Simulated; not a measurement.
All-electron atom: Co3+ in [Ar] 3d6 (the NIST ground configuration).

Method: scalar-relativistic Kohn-Sham, r2SCAN, spin-polarised, spherical densities, finite nucleus; open shells are filled with parallel spins first; meta-GGA in the generalised Kohn-Sham scheme; Fermi nuclear charge, rms radius 3.7875 fm; computed with a radial shooting solver on a logarithmic mesh with Libxc functionals.

Energy parts (eV):
part                      energy
total                 -37859.360
kinetic                38351.950
electron-nucleus      -89780.716
Hartree                15168.169
exchange-correlation   -1598.763

Orbitals (lengths in bohr, moments of r in powers of bohr; r(max) is where P^2 peaks):
| orbital | occ. | eigenvalue (eV) | r(max) | <r> | <1/r> | <r^2> |
|---|---|---|---|---|---|---|
| 1s down | 1 | -7657.093 | 0.03679 | 0.05620 | 27.03 | 0.004249 |
| 1s up | 1 | -7657.069 | 0.03679 | 0.05620 | 27.03 | 0.004249 |
| 2s up | 1 | -948.6379 | 0.2130 | 0.2552 | 5.826 | 0.07693 |
| 2s down | 1 | -945.6706 | 0.2128 | 0.2547 | 5.838 | 0.07658 |
| 2p up | 3 | -816.2500 | 0.1722 | 0.2251 | 5.701 | 0.06226 |
| 2p down | 3 | -814.0015 | 0.1720 | 0.2245 | 5.713 | 0.06190 |
| 3s up | 1 | -146.6654 | 0.6662 | 0.7664 | 1.848 | 0.6764 |
| 3s down | 1 | -140.4276 | 0.6679 | 0.7710 | 1.833 | 0.6848 |
| 3p up | 3 | -108.2276 | 0.6756 | 0.8029 | 1.709 | 0.7563 |
| 3p down | 3 | -102.0268 | 0.6783 | 0.8100 | 1.692 | 0.7707 |
| 3d up | 5 | -47.4841 | 0.6551 | 0.9232 | 1.398 | 1.069 |
| 3d down | 1 | -41.4514 | 0.6651 | 0.9609 | 1.361 | 1.172 |

The highest occupied level is 3d down at -41.451 eV. The electron density at the nucleus is 1.735e+04 e/bohr^3 (large components only). For comparison, the ionisation energy in NIST's Atomic Spectra Database is 51.3 eV (semi-empirical). In exact Kohn-Sham theory the highest level is minus the ionisation energy, but local and semilocal functionals leave it too shallow, through self-interaction and a potential that decays too fast; potentials with the right tail come closer. Spin moment in Bohr magnetons: 4. The density falls to 0.001 e/bohr^3 at r = 2.68 bohr. Summed over all electrons, <r^2> = 12.99 bohr^2, which gives a Langevin (diamagnetic) susceptibility term of -10.3 x 10^-6 cm^3/mol.

Time and hardware: the calculation behind this needed 0.14 s of wall time on one thread (processor not recorded).
